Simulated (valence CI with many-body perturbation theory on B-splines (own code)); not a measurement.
## Th84+: magnetic and hyperfine properties of the levels

Computed by relativistic CI+MBPT: four valence electrons over a frozen Dirac-Fock core [He], a basis of 11 s, 11 p, 9 d, 7 f, 5 g, 2 h, 1 i functions for each j, with the one-electron correlation potential Σ1, the two-electron term Σ2, the three-electron term Σ3, Breit, model QED; selected CI, second order for the rest (own B-spline code, finite nucleus).

The last digits are not significant, and no measured levels were compared; by estimate large intervals hold to a few tenths of a per cent, small ones and those within an open d or f shell to about a per cent. Among the levels kept, up to 310 cm⁻¹ of a level comes from second order outside the variational space, and about a tenth of that is noise between levels of different J, which matters for small intervals.

A/g_I is the dipole constant over the nuclear g factor μ/I (μ in nuclear magnetons, uniformly magnetised nucleus), B/Q the quadrupole constant per barn. Both hold the static response of the core; the bare values leave it out. Large factors of s and p1/2 electrons are usually good to 5 to 10 %; those of open d and f shells near neutrality can be off by tens of per cent, and small factors of p3/2, d and f electrons come from cancelling terms and can be off by a factor of two or in sign, in half-filled shells by more. B is blank for J = 1/2, where it vanishes, and for nearly pure S terms. Energies count from the lowest level. Levels with J = 0 are left out.

Levels are named by their leading jj configuration (3d3/2^4 stands for four electrons in 3d with j = 3/2), which in mixed levels can hold well under half, so a name can repeat and another be missing. Letters in brackets count levels of one name in rising energy.

```
                     Level  E (eV)      g  A/g_I (MHz)  A/g_I bare  B/Q (MHz/b)  B/Q bare
    (2s^2 2p1/2 2p3/2) J=1    3580  1.452     -3310000    -3260000      1650000   1660000
    (2s^2 2p1/2 2p3/2) J=2    3596  1.109      6520000     6530000      3200000   3210000
    (2s 2p1/2^2 2p3/2) J=2    4004  1.455     1.66e+07    1.65e+07      3240000   3240000
    (2s 2p1/2^2 2p3/2) J=1    4119  1.107    -1.34e+07   -1.32e+07      1770000   1780000
        (2s^2 2p3/2^2) J=2    7221  1.276      1620000     1650000        98100     98200
(2s 2p1/2 2p3/2^2) J=2 [a]    7550  1.530     1.13e+07    1.13e+07       295000    296000
    (2s 2p1/2 2p3/2^2) J=3    7596  1.271     1.49e+07    1.48e+07        -8560     -8620
(2s 2p1/2 2p3/2^2) J=1 [a]    7719  1.288    -1.73e+07   -1.71e+07      -666000   -667000
(2s 2p1/2 2p3/2^2) J=2 [b]    7724  1.023     -1500000    -1400000      -207000   -207000
(2s 2p1/2 2p3/2^2) J=1 [b]    7731  1.259     4.05e+07    4.01e+07       419000    420000
     (2p1/2^2 2p3/2^2) J=2    8173  1.283      1530000     1590000        95000     95100
          (2s 2p3/2^3) J=2   11271  1.426     1.67e+07    1.66e+07     -3350000  -3360000
          (2s 2p3/2^3) J=1   11386  1.128    -1.36e+07   -1.33e+07     -1530000  -1530000
       (2p1/2 2p3/2^3) J=1   11781  1.453     -3430000    -3320000     -1650000  -1650000
       (2p1/2 2p3/2^3) J=2   11798  1.103      6510000     6530000     -3400000  -3400000
       (2s^2 2p1/2 3s) J=1   16763  1.279     1.97e+07    1.96e+07       -19200    -19200
    (2s^2 2p1/2 3p1/2) J=1   16880  0.611     1.40e+07    1.39e+07        -4360     -4370
       (2s 2p1/2^2 3s) J=1   17154  1.965     3.99e+07    3.95e+07         4970      4980
    (2s 2p1/2^2 3p1/2) J=1   17288  1.298     3.42e+07    3.39e+07        -7970     -7970
    (2s^2 2p1/2 3p3/2) J=2   17968  1.130      5720000     5710000      1030000   1030000
    (2s^2 2p1/2 3p3/2) J=1   17970  1.491     -4700000    -4670000       521000    522000
    (2s^2 2p1/2 3d3/2) J=2   18051  0.728      5580000     5560000       204000    205000
    (2s^2 2p1/2 3d3/2) J=1   18080  0.823     -4990000    -4970000        95900     96400
    (2s^2 2p1/2 3d5/2) J=2   18321  1.295     -1510000    -1510000       267000    268000
    (2s^2 2p1/2 3d5/2) J=3   18329  1.080      3660000     3650000       196000    198000
    (2s 2p1/2^2 3p3/2) J=2   18370  1.455     1.39e+07    1.38e+07       934000    935000
    (2s 2p1/2^2 3p3/2) J=1   18374  1.146    -1.49e+07   -1.47e+07       526000    527000
    (2s 2p1/2^2 3d3/2) J=1   18449  0.478    -1.52e+07   -1.50e+07        94500     95100
    (2s 2p1/2^2 3d3/2) J=2   18455  1.079     1.57e+07    1.55e+07       184000    185000
    (2s 2p1/2^2 3d5/2) J=3   18716  1.309     1.04e+07    1.03e+07       190000    191000
    (2s 2p1/2^2 3d5/2) J=2   18737  1.041    -1.02e+07   -1.01e+07       154000    155000
```

Task: Take the isotope of mass number 229, with I = 5/2, μ = 0.46 μN, leaving out the quadrupole term. What is the hyperfine structure of (2s 2p1/2 2p3/2^2) J=1 [a]?

Result: From the table A = -3190000 MHz. Shifts from the centre of gravity in MHz: F = 3/2: 1.12e+07, F = 5/2: 3190000, F = 7/2: -7980000.

Run time: the run behind this took 2.7 min (wall time) on one thread of AMD EPYC 9R45 (Zen 5). The host was shared with other jobs.
